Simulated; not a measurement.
Input (CCSDT/def2-SVP):

Input:
```yaml
crystal:
  periodic: [false, false, false]
  atoms:
    - {symbol: Sn, position_ang: [-0.03671029, 0.03918510, -0.01708420]}
    - {symbol: H, position_ang: [0.48868748, -1.34950674, -1.04798386]}
    - {symbol: H, position_ang: [-0.31208782, -1.02448347, 1.41819917]}
    - {symbol: H, position_ang: [1.65891466, 0.41473540, 0.48399458]}
basis:
  gaussian:
    orbitals: def2-SVP
total_charge: -1
magnetization: {spin_polarized: false}
correlation: {method: ccsdt, electrons: outside_noble_gas}
```

Output:

```
Functional definition: HF
integrals: 0.02 GiB planned
879 factors; integrals over basis functions are off by at most 2.0e-7 eV
mean field: 0.10 GiB planned
mean field evaluation 1: about -5851.7154 eV, gradient 9.5e0 eV
mean field evaluation 2: about -5851.7204 eV, gradient 9.5e0 eV
mean field evaluation 4: about -5852.1568 eV, gradient 9.5e-1 eV
mean field evaluation 8: about -5852.1633 eV, gradient 2.1e-3 eV
mean field evaluation 16: about -5852.1570 eV, gradient 1.6e-1 eV
mean field -5852.16334778 eV, -215.0630362922 hartree, gradient 9.5e-7 eV, S^2 0.000000; 0 other end points of the search recorded, 0 dependent functions left out
9 core orbitals not correlated
reference -5852.16334778 eV, -215.0630362922 hartree; 4, 4 occupied and 28, 28 virtual orbitals, 879 factors
second order -2.77454180 eV of doubles, -0.00000000 eV of singles
coupled cluster: 0.09 GiB planned
cycle   1  -3.31118025 eV  change   -5.4e-1 eV  update   6.8e-2
cycle   2  -3.60170726 eV  change   -2.9e-1 eV  update   2.9e-2
cycle   3  -3.62352482 eV  change   -2.2e-2 eV  update   9.1e-3
cycle   4  -3.62540713 eV  change   -1.9e-3 eV  update   4.0e-3
cycle   5  -3.62463625 eV  change    7.7e-4 eV  update   1.0e-3
cycle   6  -3.62420164 eV  change    4.3e-4 eV  update   3.2e-4
cycle   7  -3.62439672 eV  change   -2.0e-4 eV  update   1.2e-4
cycle   8  -3.62440138 eV  change   -4.7e-6 eV  update   3.1e-5
cycle   9  -3.62437614 eV  change    2.5e-5 eV  update   7.5e-6
cycle  10  -3.62437614 eV  change    5.9e-9 eV  update   2.1e-6
cycle  11  -3.62437661 eV  change   -4.8e-7 eV  update   6.7e-7
Total energy: -5855.78772439 eV, -215.1962296760 hartree
```

Whether it binds its extra electron was not tested at this geometry.
